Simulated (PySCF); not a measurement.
C₃H₆AuN, charge -1, doublet, at a GFN2-xTB geometry (such geometries of metal compounds can be far from the true shape) (the multiplicity is a formal guess) (core potentials on Au).

PySCF was given this input:
```python
from pyscf import gto, scf

mol = gto.Mole()
mol.atom = '''
    Au    0.341711    0.055074   -0.337038
    C     1.699818    0.540479   -1.832344
    H     2.595893   -0.094871   -1.835503
    H     2.081230    1.568080   -1.768324
    H     1.287392    0.453572   -2.846332
    C    -2.616804   -0.721516    2.757288
    N    -1.919171    0.008145    1.706044
    C    -0.928383   -0.425489    1.077054
    H    -2.587001   -0.132111    3.681651
    H    -2.197772   -1.721150    2.969291
    H    -3.668537   -0.842201    2.470959
'''
mol.basis = 'def2-svp'
mol.ecp = {'Au': 'def2-svp'}
mol.charge = -1
mol.spin = 1
mol.verbose = 4
mol.build()

mf = scf.UHF(mol)
mf.kernel()
```

Question: What is the computed <S^2> (HF/def2-SVP (PySCF))?

Answer: 0.792

Question: Give the total energy at the level HF/def2-SVP.

Answer: -306.1462 Eh

Question: Estimate the Mulliken (on the basis functions themselves) charges in atom order that HF/def2-SVP returns for this input.

Answer: Au1 0.00, C2 -0.35, H3 -0.03, H4 -0.03, H5 -0.03, C6 0.20, N7 -0.48, C8 -0.22, H9 -0.02, H10 -0.04, H11 -0.02

Question: What HOMO energy does HF/def2-SVP give?

Answer: -2.01 eV

Question: What is the computed number of basis functions (HF/def2-SVP)?

Answer: 118

Question: Predict the nuclear repulsion energy from HF/def2-SVP.

Answer: 202.2685 Eh

These values belong to the state on which the SCF converged, which isn't shown to be the lowest.
